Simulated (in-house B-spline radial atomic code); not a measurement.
## RPA and G0W0 on SCAN: the nobelium ion No²⁺

Configuration [Rn] 5f14, mean-field start SCAN. Computed with a B-spline radial code for spherical atoms: all electrons, scalar-relativistic (spin-free one-electron X2C), finite nucleus, each spin shell either full or empty, empty states to l = 9 with an (l + 1/2)⁻⁴ tail; G0W0 by contour deformation at full frequency.

Without the two-electron picture change, the correlation of inner shells comes somewhat too large for so heavy an element.

Command:
```bash
python run_gw.py task.json out
```
Settings (radii: box in bohr, nucleus in fm):
```
Z                        102
electrons                100
configuration            [Rn] 5f14
hamiltonian              x2c
method                   scan,scan
lmax                     9
rms_radius               5.89892
spin_polarised           False
box_radius               17.55
intervals                68
```

Run time, properties included: 11 s on 1 thread of Intel(R) Xeon(R) Platinum 8375C CPU @ 2.90GHz (shared host).

Energies (hartree):

```tsv
term	value
mean-field total	-36600.07833
Hartree-Fock functional on these orbitals	-36588.33518
direct second order	-11.509
second-order exchange	2.7502
SOSEX correction	2.5364
```

(1) What is the RPA correlation energy, and what remains with SOSEX?

Quasi-particle levels (eV):

```
level  occupied  mean field  Σx - vxc     Σc  QP weight     G0W0
   5f       yes     -20.850     -9.30      ?          ?        ?
   7s        no     -15.394      4.07  -1.49      0.970  -12.822
```

G0W0 = mean field + (Σx - vxc) + Σc, with Σc (partial-wave tail included) taken at the quasi-particle energy. Only the outer levels were computed. Levels of low weight are left out.

(2) Where does G0W0 put 5f?

Answers

(1) RPA gives -9.7915 hartree (-2.66 eV per electron); RPA + SOSEX gives -7.2551, and the second-order doubles -8.7584 hartree (no singles). RPA lacks exchange-type terms and so overcorrelates at short range.

(2) At -28.268 eV, with Σc = 1.88 eV and a quasi-particle weight of 0.868. The tabulated removal energy is 25.8 ± 0.4 eV (NIST, semi-empirical); the calculation leaves out spin-orbit coupling, Breit and QED terms, and what these don't explain is the method's own error.
